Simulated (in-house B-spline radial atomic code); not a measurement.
Ionisation energies with and without relativity, with size and susceptibility from the Dirac run. Dirac energy differences include first-order Breit, QED and recoil terms. NIST's values go from ground level to ground level; the uncertainty of those that are theory runs from under 0.1 % in few-electron ions to several per cent in heavy many-electron ones. Computed with an all-electron radial atomic-structure program (B-spline basis): non-relativistic Hartree-Fock and Dirac-Hartree-Fock, averages of the configuration (point nuclei without relativity, finite nuclei with it).

```tsv
ion	configuration	configuration after	ionisation non-relativistic (eV)	ionisation Dirac Breit and QED (eV)	tabulated value (eV)	radius at density 0.001 (bohr)	diamagnetic susceptibility (10⁻⁶ cm³/mol)
Mg5+	[He] 2s2 2p3	[He] 2s2 2p2	181.92	181.93	186.76	1.757	-1.7306
Co5+	[Ar] 3d4	[Ar] 3d3	100.34	99.88	102	2.282	-7.4074
Se5+	[Ar] 3d10 4s1	[Ar] 3d10	79.60	80.72	81.83	2.684	-8.6103
Rh5+	[Kr] 4d4	[Kr] 4d3	78.72	77.93	80	2.793	-15.811
In5+	[Kr] 4d8	[Kr] 4d7	?	?	?	?	?
Ta5+	[Xe] 4f14	[Xe] 4f13	?	?	?	?	?
Fr5+	[Xe] 4f14 5d10 6s2 6p2	[Xe] 4f14 5d10 6s2 6p1	61.64	63.46	67	3.395	-30.78
Ra5+	[Xe] 4f14 5d10 6s2 6p3	[Xe] 4f14 5d10 6s2 6p2	64.59	66.54	64	3.41	-32.067
Cm5+	[Rn] 5f5	[Rn] 5f4	?	?	?	?	?
Md5+	[Rn] 5f10	[Rn] 5f9	89.79	77.56	76	3.015	-32.486
```

Question: Fill in the row of In5+.

Answer: ionisation non-relativistic (eV): 92.60; ionisation Dirac Breit and QED (eV): 91.61; tabulated value (eV): 90; radius at density 0.001 (bohr): 2.653; diamagnetic susceptibility (10⁻⁶ cm³/mol): -16.114.

Question: Fill in the row of Ta5+.

Answer: ionisation non-relativistic (eV): 100.02; ionisation Dirac Breit and QED (eV): 91.57; tabulated value (eV): 94.01; radius at density 0.001 (bohr): 2.737; diamagnetic susceptibility (10⁻⁶ cm³/mol): -20.678.

Question: Fill in the row of Cm5+.

Answer: ionisation non-relativistic (eV): 78.83; ionisation Dirac Breit and QED (eV): 68.75; tabulated value (eV): 69.1; radius at density 0.001 (bohr): 3.168; diamagnetic susceptibility (10⁻⁶ cm³/mol): -33.912.

Timing: 40 timed runs behind this needed 0.02 to 3.1 s of wall time each (median 0.3 s), on one thread (processor not recorded).
